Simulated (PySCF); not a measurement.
Species: C2H12BNO2Si2.
Numbering: `[CH3:1][O:2][B:3]([O:4][CH3:5])[Si@H:6]([NH2:7])[SiH3:8]` (hydrogens: H9, H10, H11 on C1; H12, H13, H14 on C5; H15 on Si6; H16, H17 on N7; H18, H19, H20 on Si8)

Computed with PySCF at PBE0/pcSseg-1 and CAM-B3LYP/def2-SVPD, non-relativistic, on one gas-phase PBE0-D3(BJ)/def2-SVP geometry that isn't relaxed in the solvent. The solvent is an IEF-PCM continuum (van der Waals radii × 1.2). Only the electrostatic response of the medium enters.

Gas phase at PBE0/pcSseg-1: HOMO -6.68 eV, LUMO -0.15 eV, dipole 1.55 D.

What does the continuum do to the energy, the frontier levels and the dipole at PBE0/pcSseg-1 in cyclohexane and methanol?

| solvent | ε | E(solvent) − E(gas) (kJ/mol) | polarisation term (kJ/mol) | distortion of the solute (kJ/mol) | HOMO (eV) | LUMO (eV) | dipole (D) |
| --- | --- | --- | --- | --- | --- | --- | --- |
| cyclohexane | 2.017 | -8.04 | -8.31 | 0.27 | -6.70 | -0.14 | 1.64 |
| methanol | 32.61 | -20.25 | -22.08 | 1.83 | -6.77 | -0.16 | 1.71 |

The polarisation term is half the interaction of the solute with the surface charges that it induces; the rest is the cost of distorting the solute's density. The sum is the electrostatic part of solvation alone. From cyclohexane to methanol the lowering changes by a factor 2.52, Onsager's factor (ε − 1)/(2ε + 1) by 2.36 and ε itself by 16.2.

Which radius a makes the point-dipole formula ΔE = −[(ε − 1)/(2ε + 1)]·μ²/a³ give the value in methanol, with the gas-phase dipole?

μ = 0.610 au and |ΔE| = 0.00771 Eh give a = 1.51 Å; the farthest nucleus lies 4.09 Å from the centroid of the nuclei, so such a sphere wouldn't even hold the nuclei. The formula assumes a rigid point dipole at the centre of a sphere.

How do the nuclear quadrupole coupling constants eQVzz/h respond in cyclohexane?

| nucleus | Q (barn) | gas (MHz) | solvent (MHz) | η gas | η solvent |
| --- | --- | --- | --- | --- | --- |
| 17O at O2 | -0.0256 | -9.59 | -9.51 | 0.01 | 0.01 |
| 11B at B3 | 0.04059 | 2.99 | 2.98 | 0.27 | 0.26 |
| 17O at O4 | -0.0256 | -9.53 | -9.45 | 0.02 | 0.02 |
| 14N at N7 | 0.02044 | -4.71 | -4.64 | 0.23 | 0.23 |

Gas phase at CAM-B3LYP/def2-SVPD: HOMO -8.07 eV, LUMO 0.76 eV, dipole 1.39 D.

What does the continuum do to the energy, the frontier levels and the dipole at CAM-B3LYP/def2-SVPD in cyclohexane?

```csv
solvent,ε,E(solvent) − E(gas) (kJ/mol),polarisation term (kJ/mol),distortion of the solute (kJ/mol),HOMO (eV),LUMO (eV),dipole (D)
cyclohexane,2.017,-7.49,-7.80,0.31,-8.07,0.79,1.48
```

How does the static polarisability (CAM-B3LYP/def2-SVPD, frozen core, with the continuum's full static response) change?

```tsv
medium	isotropic (au)	principal values (au)	⟨r²⟩ of the electrons (bohr²)
gas	114.7	100.4, 113.7, 130.0	1810.3
cyclohexane	128.4	113.5, 127.1, 144.5	1810.0
```

The isotropic value in cyclohexane is 1.12 times the gas-phase one; no cavity-field correction is applied. ⟨r²⟩ is taken about the centre of nuclear charge.

The values belong to the conformer `[CH3:1][O:2][B:3]([O:4][CH3:5])[Si@H:6]([NH2:7])[SiH3:8]`: C1–O2–B3–O4 1°, O2–B3–O4–C5 178°, O2–B3–Si6–N7 11°, H–N7–Si6–B3 -18°, H–N7–Si6–B3 -161°.

Wall-clock times with 20 atoms in the input: PBE0/pcSseg-1 NMR shielding (3 runs), 29 to 32 s each; TDDFT CAM-B3LYP/def2-SVPD (2 runs), 61 s to 3.5 min each. They ran on one thread of Arm Neoverse V2. The times give a sense of scale, and aren't a controlled comparison. The hosts were shared with other jobs.
